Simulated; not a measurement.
Valence configurations of Am (all share [Rn]). All-electron calculation, Dirac Kohn-Sham, PBEsol, spin-unpolarised, spherical densities, finite nucleus; open shells are shared between the two j in proportion to 2j + 1; Fermi nuclear charge, rms radius 5.9048 fm. Program: a radial shooting solver on a logarithmic mesh with Libxc functionals. Energies are relative to 5f7 7s2; eigenvalues in eV.

| valence | E (eV) | e(5f5/2) | e(5f7/2) | e(6d3/2) | e(6d5/2) | e(7p1/2) |
|---|---|---|---|---|---|---|
| 5f7 7s2 | 0.000 | -3.145 | -1.991 | - | - | - |
| 5f6.5 6d0.5 7s2 | 0.914 | -4.834 | -3.633 | -2.008 | -1.519 | - |
| 5f6.5 7s2 7p0.5 | 1.314 | -6.029 | -4.824 | - | - | -1.987 |
| 5f7 6d0.5 7s1.5 | 1.343 | -2.900 | -1.748 | -1.372 | -0.977 | - |
| 5f7 6d1 7s1 | 2.695 | -2.719 | -1.570 | -1.292 | -0.914 | - |
| 5f7 7s1 7p1 | 3.039 | -4.663 | -3.504 | - | - | -2.129 |
| 5f6 7s2 7p1 | 3.849 | -9.106 | -7.850 | - | - | -2.579 |
| 5f8 7p1 | 5.183 | -1.555 | -0.493 | - | - | -1.802 |
| 5f5 7s2 7p2 | 12.966 | -15.634 | -14.277 | - | - | -3.672 |

NIST lists [Rn] 5f7 7s2 as the ground configuration; this level of theory agrees among the configurations tried. The energies are those of spherical spin-averaged densities, not of single terms. No valid solution was reached for [Rn] 5f8 7s1.

Timing: 10 timed runs behind this (1 unconverged or failed) lasted 0.28 to 2.8 s of wall time each (median 0.32 s), on one thread (processor not recorded).
